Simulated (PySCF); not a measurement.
C5H12Si2.
SMILES with atom numbers: `[CH3:1][C:2]#[C:3][CH2:4][SiH2:5][SiH2:6][CH3:7]` (hydrogens: H8, H9, H10 on C1; H11, H12 on C4; H13, H14 on Si5; H15, H16 on Si6; H17, H18, H19 on C7)

Cartesian coordinates in Å at the GFN2-xTB level; atoms count from 1:
```
atom  x, y, z in Å
C1     2.6562    1.7378    0.3778
C2     1.9907    0.5460   -0.1083
C3     1.4475   -0.4407   -0.5197
C4     0.7808   -1.6357   -0.9780
Si5   -0.7762   -2.0163    0.0793
Si6   -2.3367   -0.3239   -0.1575
C7    -1.6989    1.3113    0.5697
H8     3.3481    1.4753    1.1786
H9     1.9231    2.4460    0.7658
H10    3.2148    2.2169   -0.4270
H11    1.4840   -2.4704   -0.9332
H12    0.4969   -1.5077   -2.0259
H13   -1.2561   -3.3282   -0.3872
H14   -0.3018   -2.2274    1.4558
H15   -3.6080   -0.6496    0.5079
H16   -2.6835   -0.0683   -1.5661
H17   -2.4133    2.1173    0.4279
H18   -0.7663    1.6057    0.0966
H19   -1.5112    1.2211    1.6362
```

Computed with PySCF, TDDFT PBE0/def2-SVPD, vertical, gas phase, core orbitals frozen in the response.

Kohn–Sham orbitals with the atoms that hold most of them (Löwdin shares over 4%, at most four atoms; ? is withheld):

```json
{"orbital": "HOMO-3", "ε (eV)": "-9.00", "atoms": "C7 30%, Si6 25%, H16 10%, Si5 8%"}
{"orbital": "HOMO-2", "ε (eV)": "-8.21", "atoms": "Si5 30%, Si6 29%, C7 10%, H13 7%"}
{"orbital": "HOMO-1", "ε (eV)": "-7.28", "atoms": "C3 36%, C2 36%, C4 8%, C1 7%"}
{"orbital": "HOMO", "ε (eV)": "?", "atoms": "?"}
{"orbital": "LUMO", "ε (eV)": "0.06", "atoms": "?"}
{"orbital": "LUMO+1", "ε (eV)": "0.17", "atoms": "Si6 27%, Si5 26%, H16 11%, H14 11%"}
{"orbital": "LUMO+2", "ε (eV)": "0.75", "atoms": "Si5 28%, Si6 19%, H13 7%, C4 7%"}
```

Problem. Give the leading atoms of the HOMO.

Solution. C2 (bonded to 2 C) 33%; C3 (bonded to 2 C) 30%; C4 (bonded to C, Si and 2 H) 11%; Si5 (bonded to C, Si and 2 H) 7%. By element: carbon 75% or more, silicon 7% or more.

Problem. Which atoms hold the LUMO, and with what shares?

Solution. Si5 (bonded to C, Si and 2 H) 21%; Si6 (bonded to C, Si and 2 H) 18%; C4 (bonded to C, Si and 2 H) 9%; C7 (bonded to Si and 3 H) 8%. By element: silicon 39%, carbon 16% or more.

Problem. What is the HOMO energy, and the HOMO–LUMO gap?

Solution. ε(HOMO) = -6.96 eV; the gap is 7.02 eV (0.2578 hartree).

Problem. The HOMO–LUMO gap is 7.02 eV. Where does the response calculation put the lowest singlet, and from which orbitals?

Solution. S1 is at 5.93 eV (f = 0.0049), 1.09 eV below the gap, made of HOMO→LUMO (97%). 

Problem. Give energy, strength and leading configuration of S1, S2 and S3, and follow the Löwdin shares of the leading atoms from the occupied to the empty orbital.

Solution. 
- S1 (5.93 eV, f 0.0049), HOMO→LUMO (97%): C2 33% → at most 8%, C3 30% → at most 8%, Si5 7% → 21%, Si6 at most 8% → 18%
- S2 (6.14 eV, f 0.018), HOMO→LUMO+1 (90%): C2 33% → at most 11%, C3 30% → at most 11%, Si6 at most 8% → 27%, Si5 7% → 26%
- S3 (6.27 eV, f 0.0031), HOMO-1→LUMO (92%): C3 36% → at most 8%, C2 36% → at most 8%, Si5 at most 8% → 21%, Si6 at most 8% → 18%

Löwdin shares depend on the basis, the more so with diffuse functions.

One conformer stands for the species.

Time and hardware: the TDDFT PBE0/def2-SVPD run behind this (19 atoms in its input) took 60 s on one thread of Arm Neoverse V1, with a peak memory of 0.96 GiB. The host was shared, so the time is rough.
